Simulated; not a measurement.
Calculated with an electronic-structure code (gas phase, PBE0-D4/def2-TZVP geometries, no zero-point term in ΔE). CBS: MP2 limit from def2 TZ/QZ plus the TZ coupled-cluster correction, frozen cores. This one scheme is used for every species. DFT in def2-TZVPP. One conformer a species, not always the lowest.

Reaction (redistribution): `CN([SiH3])[SiH2]O` + `F[SiH3]` → SiH₄ + `CN([SiH2]O)[SiH2]F`

| level | ΔE (eV) |
| --- | --- |
| PBE0 | -0.33 |
| MP2/def2-QZVPP | -0.31 |

(1) What does CCSD(T)/CBS give? (An estimate is asked.)

Largest T1 diagnostic among the species: 0.012.

## Answers

(1) The calculation gave: -0.32 eV. The listed levels differ from it by -0.01, 0.01 eV.

CCSD(T)/CBS has its own doubt, a few kJ/mol and more with outer-core shells, so smaller differences from it don't rank the levels.

Wall times of runs on species here: PBE0-D4/def2-TZVP relaxation (4 runs), 2 s to 1.9 min each. They ran on 2 threads of AMD EPYC 7R13 (where recorded), plus one NVIDIA H100 GPU for 2 of the runs. Some shared hosts and GPUs; development build.
